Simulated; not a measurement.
Consider the homolysis of the Ge–O bond: `C[O][Ge]([F])([F])[F]` → `[F][Ge]([F])[F]`• + `C[O]`•.

Program: an electronic-structure code. Geometries: PBE0-D4/def2-TZVP. ΔE: electronic, gas phase. CCSD(T)/CBS adds triple-zeta CCSD(T) − MP2 to the extrapolated MP2 energy (def2 sets, frozen cores). Functionals use def2-TZVPP. B3LYP here is the variant with VWN-RPA as its local correlation; programs differ in this. HSE06 is defined as in plane-wave codes. Open shells (•) are unrestricted, without spin–orbit coupling. For Ge outer-core shells are correlated without core-valence functions, which leaves a few kJ/mol of doubt a bond. Scalar relativity is left out up to krypton. Each species was taken in one conformer, which may not be the lowest.

```csv
level,ΔE (kJ/mol),difference from CCSD(T)/CBS
revPBE-D4,356.3,-74.0
r2SCAN-D4,375.1,-55.2
B97M-V,386.6,-43.7
B3LYP-D4,372.7,-57.6
r2SCANh-D4,377.0,-53.3
ωB97M-V,395.9,-34.4
B2PLYP,393.0,-37.3
PBE,360.6,-69.7
BLYP,337.8,-92.5
r2SCAN,373.0,-57.3
HSE06,375.3,-55.0
CAM-B3LYP,381.2,-49.1
MP2/def2-SVP,437.7,7.4
CCSD(T)/def2-SVP,407.2,-23.1
CCSD/def2-TZVPP,411.2,-19.1
HF/CBS(def2),294.0,-136.3
CCSD(T)/CBS,430.3,0
```

Largest T1 diagnostic among the species: 0.019.

From PBE to PBE0 (25 % exact exchange), in def2-TZVPP and without D4, ΔE moves by +14.4 kJ/mol. Leaving LDA and LC-ωPBE aside and taking each functional with its dispersion term where it has one, the values, not all of them listed here, spread over 58.0 kJ/mol, from BLYP-D4 to PBE-QIDH. LDA lies +72.1 kJ/mol from PBE without D4, its usual overbinding.

CCSD(T)/CBS has its own doubt, a few kJ/mol and more with outer-core shells, so smaller differences from it don't rank the levels.

Wall-clock times of runs on species here (4 to 9 atoms): PBE-D4/def2-TZVPP single point (3 runs), 1.9 to 17 s each on 2 threads; PBE0-D4/def2-TZVPP single point (3 runs), 2.5 to 24 s each on 2 threads; LC-wPBE/def2-TZVPP single point, 9.5 s on 2 threads; CCSD(T)/def2-TZVPP single point (3 runs), 9.5 to 71 s each on 2 threads, plus one NVIDIA H100 GPU for one of the runs. The processor wasn't recorded. Some GPUs were shared, and the program was a development build.
